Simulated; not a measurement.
One change: `C[Se]B(C)F` becomes `CB(O)F`.

PBE0-D4/def2-TZVP geometries, multiplicity 1. Each molecule was computed in one conformer, which needn't be the lowest.

Scalar relativity is left out up to krypton.

```csv
property,`C[Se]B(C)F`
HOMO–LUMO gap (B3LYP/def2-TZVPP) / eV,6.33
LUMO energy (PBE/def2-TZVPP) / eV,-1.15
HOMO energy (B3LYP/def2-TZVPP) / eV,-6.76
HOMO energy (ωB97M-V/def2-TZVPP) / eV,-9.12
zero-point energy (PBE0-D4/def2-TZVP) / kJ/mol,214.0
HOMO energy (PBE/def2-TZVPP) / eV,-5.87
```

**Question.** Give the same properties after the change, and the shifts. (Best estimate.)

**Answer.** The calculation gave: 
| property | `CB(O)F` | shift |
| --- | --- | --- |
| HOMO–LUMO gap (B3LYP/def2-TZVPP) / eV | 10.04 | 3.71 |
| LUMO energy (PBE/def2-TZVPP) / eV | -0.05 | 1.10 |
| HOMO energy (B3LYP/def2-TZVPP) / eV | -9.66 | -2.90 |
| HOMO energy (ωB97M-V/def2-TZVPP) / eV | -12.27 | -3.15 |
| zero-point energy (PBE0-D4/def2-TZVP) / kJ/mol | 154.0 | -60.0 |
| HOMO energy (PBE/def2-TZVPP) / eV | -8.26 | -2.39 |

With PBE0 the HOMO falls by 2.91 eV and the LUMO rises by 0.98 eV, so the gap widens by about 3.89 eV. PBE moves the HOMO by -2.39 eV and ωB97M-V by -3.15 eV. The zero-point energy changes by -60.0 kJ/mol with -9 modes.

B3LYP here is the variant with VWN-RPA as its local correlation; programs differ in this.

Spin–orbit coupling is left out; it splits and shifts lone-pair levels of the heavy atoms by tenths of an eV.

Positive LUMOs are unbound, so they and the gaps depend on the basis.

Wall times of runs on species here (8 to 11 atoms): PBE0-D4/def2-TZVPP single point (2 runs), 3.5 to 6 s each; B97M-V/def2-TZVPP single point (2 runs), 11 to 18 s each; wB97M-V/def2-TZVPP single point (2 runs), 14 to 22 s each; PBE0-D4/def2-TZVP relaxation (2 runs), 35 to 46 s each; PBE0-D4/def2-TZVP vibrational analysis (2 runs), 2.2 to 5.4 min each. They ran on 2 to 4 threads (processor not recorded). The program was a development build.
